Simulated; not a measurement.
Correlation energies from several functionals, in hartree. Species: B+ [He] 2s2; Ge4+ [Ar] 3d10; Rf3+ [Rn] 5f14 7s1; Cm+ [Rn] 5f7 7s2; In3+ [Kr] 4d10. Calculated with a radial shooting solver on a logarithmic mesh with Libxc functionals: non-relativistic Kohn-Sham, r2SCAN, spin-polarised, spherical densities, point nucleus; meta-GGA in the generalised Kohn-Sham scheme. Every spin shell is full or empty, so the densities are truly spherical. Functionals are evaluated on that one density, not self-consistently.

[
 {"functional": "PW92", "B+": "-0.25212", "Ge4+": "-2.6730", "Rf3+": "-11.073", "Cm+": "-10.089", "In3+": "-4.5296"},
 {"functional": "PZ", "B+": "-0.25192", "Ge4+": "-2.6692", "Rf3+": "-11.088", "Cm+": "-10.093", "In3+": "-4.5274"},
 {"functional": "Wigner", "B+": "-0.19354", "Ge4+": "-1.5134", "Rf3+": "-5.4867", "Cm+": "-5.0554", "In3+": "-2.4853"},
 {"functional": "LYP", "B+": "-0.10662", "Ge4+": "-1.4042", "Rf3+": "-5.6723", "Cm+": "-5.1869", "In3+": "-2.3857"},
 {"functional": "P86", "B+": "-0.10147", "Ge4+": "-1.5989", "Rf3+": "-7.4581", "Cm+": "-6.7479", "In3+": "-2.8514"},
 {"functional": "OP (B88)", "B+": "-0.11257", "Ge4+": "-1.3762", "Rf3+": "-5.5966", "Cm+": "-5.0938", "In3+": "-2.3339"},
 {"functional": "r2SCAN", "B+": "-0.090974", "Ge4+": "-1.4093", "Rf3+": "-6.7304", "Cm+": "-6.0887", "In3+": "-2.5096"},
 {"functional": "Tao-Mo", "B+": "-0.070698", "Ge4+": "-1.3486", "Rf3+": "-6.5511", "Cm+": "-5.8969", "In3+": "-2.4388"}
]

Timing: 5 timed runs behind this took 0.08 to 0.48 s of wall time each (median 0.17 s), on one thread (processor not recorded).
